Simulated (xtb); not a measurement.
C₆H₅O (SMILES Oc1c[c]ccc1), doublet, geometry from GFN2-xTB. Base run: GFN2-xTB (xtb).

Geometry (Å):
```xyz
12

O     -2.2675     0.0490    -0.0441
C     -0.9088     0.0048    -0.0186
C     -0.2878    -1.2495    -0.0871
C      1.0706    -1.2764    -0.0605
C      1.8864    -0.1857     0.0273
C      1.2587     1.0553     0.0947
C     -0.1214     1.1467     0.0719
H     -2.5688     0.9640     0.0090
H     -0.8996    -2.1345    -0.1573
H      2.9617    -0.2637     0.0446
H      1.8568     1.9524     0.1654
H     -0.5971     2.1178     0.1250
```
Charge 0, spin multiplicity 2.
All else is at xtb's defaults.
Base energy -19.34496 Eh.

The base run was repeated with changes; each row names its change, and settings that it needs were set with it.

```
change          ΔE vs base (kJ/mol)  dipole (D)  G_solv (kcal/mol)  SCF cycles
--------------  -------------------  ----------  -----------------  ----------
base                           0.00        2.37                  -          11
etemp = 5000                 -16.44        2.55                  -          11
gbsa = chcl3                 -23.97        2.66              -5.95          11
acc = 1000                     0.01        2.36                  -           6
etemp = 1000                   0.00        2.37                  -          11
alpb = ether                  -33.0        2.69              -8.46          11
alpb = acetone                -33.6        2.66              -8.42          11
acc = 0.0001                   0.00        2.37                  -          19
alpb = dmso                   -36.7        2.73              -9.48          11
```

ALPB and GBSA are two models with their own fitted parameters for each solvent, which aren't always the measured dielectric constant.
